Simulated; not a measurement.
The protactinium ion Pa3+, configuration [Hg] 5f2 6p4 6d2 (not the ground configuration). Method: Dirac Kohn-Sham, B86b exchange with PBE correlation, spin-unpolarised, spherical densities, finite nucleus; open shells fill j = l - 1/2 first; Fermi nuclear charge, rms radius 5.6995 fm; computed with a radial shooting solver on a logarithmic mesh with Libxc functionals.

Radial electron density D(r) = 4 pi r^2 rho(r):

r (bohr)  D(r) (e/bohr)
0.001604          39.45
0.001882          47.67
0.002191          56.59
0.002551          66.55
0.00297           77.42
0.003458          88.94
0.004025          100.7
0.004686          112.2
0.005455          122.7
0.006351          131.4
0.007393          137.4
0.008607          140.2
0.01002           139.5
0.01166           135.9
0.01358           130.4
0.01581           125.3
0.0184            123.1
0.0216            126.4
0.02514           135.9
0.02927           150.0
0.03407           164.7
0.03967           174.4
0.04618           174.4
0.05376           164.5
0.06259           150.5
0.07286           141.8
0.08482           145.3
0.09875           158.7
0.115             169.5
0.1338            164.2
0.1558            141.2
0.1814            114.9
0.2111            103.6
0.2478            111.6
0.2885            121.4
0.3358            114.8
0.3909            90.52
0.4551            62.97
0.5298            45.60
0.6168            39.20
0.7181            36.00
0.8359            30.26
0.9732            22.53
1.133             15.84
1.319             11.50
1.535             8.754
1.787             6.529
2.081             4.458
2.422             2.709
2.843             1.407
3.309            0.6649
3.853            0.2716
4.485           0.09192
5.222           0.02428
6.079          0.004696
7.077         0.0006241

D(r) has 4 maxima, at r = 0.00903, 0.0430, 0.120, 0.298 bohr, and minima at 0.0184, 0.0752, 0.213 bohr, inside which lie 2.07, 10.88, 30.21 electrons.

Run time: the calculation behind this took 0.24 s of wall time on one thread (processor not recorded).
